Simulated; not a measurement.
`[CH3][GeH2][SiH2]N` → `[CH2]` (triplet) + `N[SiH2][GeH3]` at 298.15 K and 1 bar (formal loss of a carbene).

Computed with an electronic-structure code on PBE0-D4/def2-TZVP structures; ΔE is electronic, products minus reactants. CBS: MP2 limit from def2 TZ/QZ plus the TZ coupled-cluster correction, frozen cores. This one scheme is used for every species. Triplets are unrestricted, without spin–orbit coupling. For Ge outer-core shells are correlated without core-valence functions, which leaves a few kJ/mol of doubt a bond. Scalar relativity is left out up to krypton. One conformer a species, not always the lowest.

| species | CCSD(T)/CBS energy (Eh) | H − E (kJ/mol) | S (J/(mol·K)) |
| --- | --- | --- | --- |
| `[CH3][GeH2][SiH2]N` | -2463.39249 | 275.5 | 383.5 |
| `[CH2]` (triplet) | -39.09499 | 55.4 | 195.3 |
| `N[SiH2][GeH3]` | -2424.12162 | 193.9 | 339.7 |

H − E and S are ideal-gas, rigid-rotor, harmonic terms from PBE0-D4/def2-TZVP, for one conformer and one mirror image of each species, with the whole ground term of open shells counted as degenerate. 1 Eh = 2625.50 kJ/mol, R = 8.31446 J/(mol·K).

Task: By hand: ΔE, ΔH, ΔS and ΔG.

Result: ΔE = (-39.09499) + (-2424.12162) − (-2463.39249) = 0.17588 Eh = 461.8 kJ/mol. Δ(H − E) = 55.4 + 193.9 − 275.5 = -26.2, so ΔH = 435.6 kJ/mol. ΔS = 195.3 + 339.7 − 383.5 = 151.5 J/(mol·K). ΔG = 435.6 − 298.15 × (151.5)/1000 = 390.4 kJ/mol.

Task: By hand: the equilibrium constant, and the temperature at which ΔG would vanish if ΔH and ΔS stayed fixed.

Result: log₁₀ K = −ΔG/(RT ln 10) = -68.4. ΔG = 0 at ΔH/ΔS = 2875 K, far beyond where these terms or the molecules hold.

The number of gas molecules changes by +1, which sets the sign of ΔS. A doubt of 5 kJ/mol in ΔE shifts log₁₀ K by 0.9 here. Other conformers and mirror images would add mixing entropy, several J/(mol·K) or more a flexible species. Modes under 60 cm⁻¹, often nearly free rotors, make the harmonic entropy too high. A triplet takes part, so the spin changes. These are equilibria of isolated gas molecules and say nothing of rates. Largest T1 diagnostic: 0.011 (customary marks: 0.02 for closed shells, 0.045 for open ones).

Wall-clock times of runs on species here (3 to 13 atoms): PBE0-D4/def2-TZVP relaxation (3 runs), 2.4 to 37 s each; PBE0-D4/def2-TZVP vibrational analysis (3 runs), 1.9 s to 3.4 min each. They ran on 2 to 4 threads of various AMD EPYC, Arm Neoverse and Intel Xeon processors. The hosts were shared, and the program was a development build.
